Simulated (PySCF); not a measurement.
## NMR problem set

How the numbers were obtained: structure optimised with GFN2-xTB, spin–spin couplings from B3LYP/pcJ-1 (spin–dipole term left out of most H,H and C,H couplings), GIAO PBE0/pcSseg-1 shieldings, in PySCF (averaged over atoms made equivalent by symmetry, fast rotation or ring inversion, non-relativistic Hamiltonian, in vacuum, one computed conformer).

Shifts are taken against calculated references (same method and geometry level): TMS for 1H (σref 31.72) and 13C (σref 186.93). Multiplet labels drop J under 1 Hz and among equivalent protons, and merge close values. Unscaled 3J(H,H) run several per cent high. Where no couplings were computed, multiplicities follow the n + 1 count of equivalent neighbours, and m marks all less simple cases (inequivalent or close neighbours, rings, F or P nearby). One-bond C–F couplings are unscaled and too large by tens of Hz. Shifts are as computed. Against solution values, carbons near 30 ppm lie about +3 ppm off and those near 130 ppm about +5 ppm. Of 1211 compounds with measured shifts, 218 miss one by over three times the rms of a fit or turn the order of signals round; such compounds aren't used in these exercises.

Task: C$_{7}$H$_{9}$NOSi. 1H NMR (400 MHz, computed): δ 5.07 (m, 1H), 4.84 (m, 1H), 4.50 (m, 1H), 3.93 (m, 1H), 2.63 (m, 1H), 2.36 (m, 1H), 1.92 (d, 1H), 1.16 (m, 1H), 1.14 (m, 1H). 13C{1H} NMR (computed): δ 122.7, 90.2, 80.7, 69.6, 38.2, 32.8, 20.2. Identify the compound.

Result: SMILES C#C[C@@H]1C[SiH2]OC[C@H]1C#N. The formula gives 5 degrees of unsaturation (1 ring in the answer). 7 carbon signals for 7 carbons: no two carbons are equivalent. Carbon types of the structure: 2 × C, 3 × CH, 2 × CH2, leaving 2 H on heteroatoms. δC 122.7: nitrile carbon; C≡N carbons fall here, among the sp2 signals but without a proton. δC 90.2: alkyne carbon; sp carbons lie upfield of alkene carbons because the cylindrical π system leaves one tensor component strongly shielded. δC 80.7: terminal alkyne carbon; the triple bond shields along its axis, which puts it between sp3 and sp2 carbons. δC 69.6: sp3 CH2 bonded to O; deshielded by the electronegative neighbour.

This is the structure that produced the data.

Task: C$_{4}$H$_{5}$F. 1H NMR (400 MHz, computed): δ 6.63 (ddq, J = 5.4, 3.4, 1.5 Hz, 1H), 6.43 (ddd, J = 3.4, 2.0, 1.1 Hz, 1H), 5.54 (m, 1H), 2.91 (m, 1H), 2.83 (m, 1H). 13C{1H} NMR (computed): δ 149.6 (CH, d, J = 14.9 Hz), 147.4 (CH, d, J = 16.7 Hz), 90.5 (CH, d, J = 269.2 Hz), 42.5 (CH2, d, J = 20.4 Hz). Identify the compound.

Result: SMILES F[C@H]1C=CC1. Rings plus π bonds: 2 (1 ring in the answer). 4 carbon signals for 4 carbons: no two carbons are equivalent. Carbon types of the structure: 3 × CH, 1 × CH2, which accounts for all hydrogens. δC 149.6, 147.4: alkene CH; the olefinic region. δC 90.5: allylic sp3 CH bonded to F; deshielded by the electronegative neighbour. δC 42.5: allylic sp3 CH2; a saturated carbon with 2 carbon neighbours and no heteroatom attached. δH 5.54: hydrogen on an allylic sp3 CH bonded to F; its carbon carries F, which withdraws density. The protons at 6.43 and 6.63 share a coupling of 3.4 Hz (vicinal, cis across C=C).

The data come from this structure; uniqueness wasn't tested.

Wall times: B3LYP/pcJ-1 indirect spin-spin coupling (10 atoms), 26 s; PBE0/pcSseg-1 NMR shielding (2 runs, 10 to 19 atoms), 16 s to 2.7 min each. They ran on one thread of Arm Neoverse N1 or Intel Xeon at 2.5 GHz. The times give a sense of scale, and aren't a controlled comparison. The hosts were shared with other jobs.
